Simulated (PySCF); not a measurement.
Al(F)(Me)2(SH2) (C2H8AlFS), SMILES S.[CH3][Al]([F])[CH3] (of its parts, which are bonded in the computed structure), neutral, multiplicity 1. Atoms are numbered in the order given.

```xyz
13

Al     0.6539     0.2609    -0.0033
F      1.1833    -0.8367    -1.1975
C      1.1579    -0.1830     1.8459
H      1.1207    -1.2747     2.0466
H      0.5134     0.3233     2.5958
H      2.2009     0.1412     2.0538
C      0.2467     2.0784    -0.6370
H     -0.4144     2.6343     0.0616
H     -0.2352     2.0822    -1.6376
H      1.1798     2.6752    -0.7332
S     -1.7927    -0.6930     0.0266
H     -1.8822    -0.7367    -1.3332
H     -1.3789    -1.9907     0.0876
```

The structure is a stationary point at PBE-D3(BJ)/def2-SVP. The structure was generated by enumeration; whether it is a known compound was not checked.

Computed with PBE-D3(BJ)/def2-SVP (PySCF).

Frequencies are harmonic and unscaled.

A small imaginary wavenumber (i) marks a very flat motion, where grid noise or a shallow saddle decides the sign.

```csv
mode,ν (cm⁻¹),IR (km/mol),moving atoms (share of kinetic energy)
1,27i,18.9,H 96 %
2,91,0.3,"C 42 %, H 27 %, S 22 %"
3,92,4.1,"F 33 %, C 24 %, H 19 %, S 19 %"
4,101,0.3,H 98 %
5,106,0.0,H 95 %
6,158,4.1,"H 37 %, C 36 %, Al 14 %, F 11 %"
7,161,0.8,"S 54 %, F 19 %, C 14 %, H 13 %"
8,208,13.5,"F 44 %, C 21 %, H 20 %, Al 15 %"
9,226,56.1,"Al 61 %, H 19 %, S 11 %"
10,407,9.3,H 88 %
11,418,0.0,H 94 %
12,531,8.9,"C 64 %, H 20 %, F 12 %"
13,579,0.7,"H 73 %, C 24 %"
14,602,3.1,"H 78 %, C 21 %"
15,665,127.7,"H 66 %, C 21 %"
16,678,56.3,"H 65 %, C 22 %, F 11 %"
17,699,126.2,"Al 47 %, C 28 %, H 25 %"
18,818,133.4,"Al 48 %, F 37 %, H 10 %"
19,1135,0.5,H 97 %
20,1167,14.0,"H 80 %, C 20 %"
21,1167,40.9,"H 78 %, C 22 %"
22,1376,0.6,H 95 %
23,1382,0.3,H 95 %
24,1384,1.0,H 96 %
25,1388,3.2,H 96 %
26,2612,7.0,H 97 %
27,2634,3.4,H 97 %
28,2957,9.7,H 97 %
29,2958,1.8,H 97 %
30,3047,0.5,"H 91 %, C 9 %"
31,3048,18.1,"H 91 %, C 9 %"
32,3057,7.3,"H 91 %, C 9 %"
33,3057,17.1,"H 91 %, C 9 %"
```
